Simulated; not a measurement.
Correlation energies from several functionals, in hartree. Species: Am+ [Rn] 5f7 7s1; Lr3+ [Rn] 5f14. Calculated with a radial shooting solver on a logarithmic mesh with Libxc functionals: non-relativistic Kohn-Sham, exchange-only LDA, spin-polarised, spherical densities, point nucleus. Every spin shell is full or empty, so the densities are truly spherical. Functionals are evaluated on that one density, not self-consistently.

| functional | Am+ | Lr3+ |
|---|---|---|
| PW92 | -9.9768 | -10.977 |
| VWN5 | -10.016 | -11.020 |
| PZ | -9.9803 | -10.992 |
| Wigner | -4.9840 | -5.4639 |
| Chachiyo | -9.8662 | -10.869 |
| PBEsol | -6.6358 | -7.3594 |
| LYP | -5.1303 | -5.6292 |
| P86 | -6.6677 | -7.3972 |
| AM05 | -9.4362 | -10.405 |
| r2SCAN | -6.0237 | -6.6788 |

Cost: of two timed runs behind this, the shorter took 0.33 s of wall time and the longer 0.36 s, on one thread (processor not recorded).
